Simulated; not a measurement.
Values are calculated unless marked as measured or tabulated.
Ne3+, 7 electrons, occupied as 1s1.75 2s2 2p3.25 (fractional occupations, a model configuration). Code: a radial shooting solver on a logarithmic mesh with Libxc functionals. Model: Dirac Kohn-Sham, exchange-only PBE, spin-unpolarised, spherical densities, point nucleus; open shells fill j = l - 1/2 first.

Normalised radial functions P(r) = r R(r) (large component), r in bohr:

r	1s1/2	2p1/2
0.01501	0.7953	0.0080
0.01665	0.8678	0.0098
0.01833	0.9391	0.0117
0.02034	1.0210	0.0143
0.02239	1.1008	0.0171
0.02484	1.1915	0.0207
0.02735	1.2789	0.0248
0.03035	1.3768	0.0300
0.0334	1.4697	0.0358
0.03706	1.5719	0.0432
0.0408	1.6668	0.0514
0.04527	1.7686	0.0618
0.04983	1.8602	0.0732
0.05529	1.9547	0.0877
0.06086	2.0358	0.1033
0.06753	2.1143	0.1231
0.07434	2.1757	0.1444
0.08249	2.2276	0.1709
0.0908	2.2594	0.1991
0.1007	2.2736	0.2339
0.1109	2.2660	0.2703
0.1231	2.2331	0.3146
0.1355	2.1787	0.3602
0.1503	2.0935	0.4147
0.1654	1.9908	0.4696
0.1836	1.8552	0.5338
0.2021	1.7103	0.5967
0.2242	1.5360	0.6680
0.2468	1.3639	0.7355
0.2739	1.1715	0.8088
0.3015	0.9942	0.8749
0.3345	0.8093	0.9427
0.3682	0.6506	0.9994
0.4086	0.4966	1.0515
0.4497	0.3740	1.0884
0.499	0.2640	1.1133
0.5493	0.1836	1.1201
0.6095	0.1179	1.1084
0.6709	0.0745	1.0792
0.7444	0.0427	1.0278
0.8195	0.0240	0.9635
0.9093	0.0120	0.8780
1.001	0.0059	0.7876
1.111	0.0025	0.6819
1.222	0.0010	0.5813
1.356	0.0004	0.4740
1.493	0.0001	0.3806
1.657	0.0000	0.2890
1.824	0.0000	0.2156
2.024	0.0000	0.1498
2.228	0.0000	0.1020
2.472	0.0000	0.0634
2.721	0.0000	0.0386

1s1/2: eigenvalue -934.43 eV, 0 radial nodes, <r> = 0.157 bohr, 90 % of the charge inside 0.280 bohr. 2p1/2: eigenvalue -81.524 eV, 0 radial nodes, <r> = 0.739 bohr, 90 % of the charge inside 1.23 bohr.

Timing: the run behind this took 0.04 s (wall time) on one thread (processor not recorded).
